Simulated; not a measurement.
`[SiH2]N([SiH3])[SiH2]Cl` radical. Total charge 0; spin multiplicity 2.

```xyz
12

Si    0.621    0.455    1.787
N     0.094    0.022    0.182
Si   -1.523    0.459   -0.323
Si    1.198   -0.654   -0.951
Cl    1.876    0.758   -2.284
H    -0.607    0.776    2.572
H     1.361   -0.682    2.408
H    -1.627    0.185   -1.779
H    -1.776    1.898   -0.063
H    -2.529   -0.346    0.415
H     0.539   -1.706   -1.754
H     2.374   -1.165   -0.212
```

(1) What are the harmonic wavenumbers in cm⁻¹ at PBE0-D4/def2-TZVP (finite differences of forces, unscaled)? (Best estimate.)

(2) Is this a minimum?

(3) Give the ideal-gas thermochemistry at 298.15 K and 1 bar (rigid rotor, harmonic oscillator; point group C1, symmetry number 1).

(4) And at 400, 500, 600, 800 and 1000 K?

(5) Rotational constants (cm⁻¹)?

Results:

(1) The calculation gave: 38, 77, 100, 123, 170, 182, 277, 488, 558, 593, 666, 692, 701, 738, 749, 880, 907, 937, 941, 957, 962, 994, 1019, 2162, 2194, 2231, 2232, 2238, 2254, 2264.

(2) Yes, all 30 modes are real.

(3) Zero-point energy 175.4 kJ/mol; H(298) − E = 201.6 kJ/mol; entropy 407.7 J/(mol·K), of which translation 170.6, rotation 121.5, vibration 109.9, electronic 5.8; G(298) − E = 80.0 kJ/mol. Modes under 100 cm⁻¹ are hindered rotations or soft bends, so the harmonic entropy is rough.

(4) 
```json
{"T (K)": "400", "H − E (kJ/mol)": "216.8", "S (J/mol/K)": "451.3", "G − E (kJ/mol)": "36.3"}
{"T (K)": "500", "H − E (kJ/mol)": "234.0", "S (J/mol/K)": "489.6", "G − E (kJ/mol)": "-10.8"}
{"T (K)": "600", "H − E (kJ/mol)": "252.9", "S (J/mol/K)": "524.1", "G − E (kJ/mol)": "-61.5"}
{"T (K)": "800", "H − E (kJ/mol)": "294.9", "S (J/mol/K)": "584.3", "G − E (kJ/mol)": "-172.5"}
{"T (K)": "1000", "H − E (kJ/mol)": "340.7", "S (J/mol/K)": "635.3", "G − E (kJ/mol)": "-294.6"}
```

(5) 0.08669, 0.04085, 0.03248.

Wall-clock times of runs on this molecule (12 atoms): PBE0-D4/def2-TZVP relaxation, 91 s; PBE0-D4/def2-TZVP vibrational analysis, 2.8 min. They ran on one NVIDIA H100 GPU, with 3 threads (processor not recorded). Some GPUs were shared, and the program was a development build.
